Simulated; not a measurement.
A made-up structure of CH$_{4}$BFSi, closed shell:

```
8
angstrom
B -0.1766 1.1137 -0.1867
C 0.3507 0.1257 0.6231
F 1.0749 0.1937 1.8859
Si -0.0268 -1.1107 -0.1656
H -0.8083 0.9715 -1.2961
H 0.0183 2.0087 0.2447
H -0.8205 -1.1169 -1.5417
H 0.3883 -2.1858 0.4365
```

It is relaxed with PBE-D4/def2-SVP and then PBE0-D4/def2-TZVP. Atoms count as bonded within 1.22 times the sum of their covalent radii (H–H: 0.88 Å). The end point is not checked to be a true minimum.

(1) Does its bonding change? (Judge from chemistry; the calculation decides.)

## Answers

(1) By the calculation: Yes. Formed: none; broken: B1–Si4.

Where it ends: The first stage lowers the energy by 3.87 eV in 9 steps. It ends as CH₄BFSi ([BH2][C]([F])[SiH2]):
```xyz
8
angstrom
B -0.1738 1.3733 -0.1540
C 0.3231 0.1601 0.5792
F 0.9928 0.2531 1.7502
Si -0.0145 -1.3721 -0.1723
H -0.7571 1.1894 -1.1841
H -0.0014 2.4811 0.2609
H -0.7492 -1.3909 -1.4471
H 0.3801 -2.6940 0.3673
```

Labels in which every atom is bracketed show which atoms are joined, not bond orders.

For scale, one of the runs: PBE0-D4/def2-TZVP relaxation, 154 basis functions, launched by `dft run in.yaml --threads 2 --pin off --events-out ev --progress --plain --max-ram 4352MiB`. Hardware: 2 CPU threads of an Arm Neoverse V2, shared host. Wall time about 23 s.
